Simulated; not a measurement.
`BC/N=C/[SeH]` + `FCO[SiH3]` → `FCO[SiH2][SeH]` + `BCN=C`  (formal exchange of groups at the Se–C bond)

Calculated with an electronic-structure code (gas phase, PBE0-D4/def2-TZVP geometries, no zero-point term in ΔE). CBS: MP2 limit from def2 TZ/QZ plus the TZ coupled-cluster correction, frozen cores. Functionals use def2-TZVPP. For Se outer-core shells are correlated without core-valence functions, which leaves a few kJ/mol of doubt a bond. Scalar relativity is left out up to krypton. Each species was taken in one conformer, which may not be the lowest.

```csv
species,r2SCAN energy (Eh)
`BC/N=C/[SeH]`,-2560.87005
`FCO[SiH3]`,-505.66816
`FCO[SiH2][SeH]`,-2907.25435
`BCN=C`,-159.32017
```

Question: Work out ΔE.

Answer: ΔE = (-2907.25435) + (-159.32017) − (-2560.87005) − (-505.66816) = -0.03631 Eh = -22.8 kcal/mol. CCSD(T)/CBS gives -24.4 kcal/mol.

Largest T1 diagnostic among the species: 0.012.

From PBE to PBE0 (25 % exact exchange), in def2-TZVPP and without D4, ΔE moves by −1.6 kcal/mol. In def2-TZVPP, CCSD(T) changes the Hartree–Fock value by +1.3 kcal/mol (the triples alone add +0.4 kcal/mol) and MP2 changes it by +1.5 kcal/mol.

Wall-clock times of runs on species here (9 to 11 atoms): PBE0-D4/def2-TZVPP single point (4 runs), 2.8 to 3.7 s each on 2 to 4 threads; PBE0-D4/def2-TZVP vibrational analysis (2 runs), 2 to 2.1 min each on 2 threads. They ran on Arm Neoverse V1 or Intel Xeon at 2.6 GHz. The hosts were shared, and the program was a development build.
